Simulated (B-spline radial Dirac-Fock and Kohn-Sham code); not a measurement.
## Relativistic shifts of the levels of Es⁶⁸⁺

System: the Es⁶⁸⁺ ion, [Ar] 3d10 4s2 4p1.

Both columns are ΔSCF binding energies of the configuration average from a radial finite-basis atomic code: non-relativistic Hartree-Fock with a point nucleus, and Dirac-Fock with a finite nucleus and the Coulomb interaction alone, averaged over the two j levels with weights 2j+1.

| shell | Hartree-Fock (eV) | Dirac-Fock (eV) | shift (eV) | shift (%) |
| --- | --- | --- | --- | --- |
| 1s | 122082.7 | 143936.4 | +21853.70 | +17.90 |
| 2s | 25212.1 | 31425.7 | +6213.63 | +24.65 |
| 2p | 24576.2 | 26802.8 | +2226.59 | +9.06 |
| 3s | 9520.0 | 11265.8 | +1745.71 | +18.34 |
| 3p | 9217.4 | 9945.0 | +727.56 | +7.89 |
| 3d | 8681.0 | 8734.1 | +53.07 | +0.61 |
| 4s | 4871.2 | 5525.2 | +653.94 | +13.42 |
| 4p | 4750.1 | 5044.0 | +293.91 | +6.19 |

Relativity binds 1s, 2s, 2p, 3s, 3p, 3d, 4s, 4p more strongly, among those listed most of all 2s in relative terms.

Values without a named source are computed, but for edge energies of neutral atoms, which are taken from tables.
